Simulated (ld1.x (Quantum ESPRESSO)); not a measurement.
# protactinium (Pa): RRKJ pseudisation with PBEsol, scalar-relativistic reference atom.

```json
{
 "Element": "protactinium",
 "Generator": "ld1.x (Quantum ESPRESSO) 7.5",
 "Type": "norm-conserving RRKJ (Kleinman–Bylander form)",
 "Functional": "PBEsol",
 "Relativity": "scalar-relativistic",
 "Frozen core": "[Xe] 4f14 5d10",
 "Valence charge": "13",
 "Reference configuration": "5f2 6s2 6p6 6d1 7s1 7p0 (charge +1)",
 "Partial waves": "6s (bound): rc 1.90 bohr; 6p (bound): rc 1.80 bohr; 5f (bound): rc 1.15 bohr; 6d (bound): rc 3.50 bohr",
 "Local potential": "the d channel",
 "Core correction": "none"
}
```

Occupied shells without a wave of their own: 7s. They enter only through the test configuration that unscreens the potential.

Problem. Does this generation succeed?

Solution. No. ld1.x (Quantum ESPRESSO) 7.5 stopped with "compute_phi: phi has nodes before r_c": the RRKJ expansion in Bessel functions gave a pseudo-wave with a node inside its radius. Before that it printed "This function has    1 nodes for 0 < r <    1.895".

Run time: the run behind this lasted 0.14 s of wall time on one thread (processor not recorded).
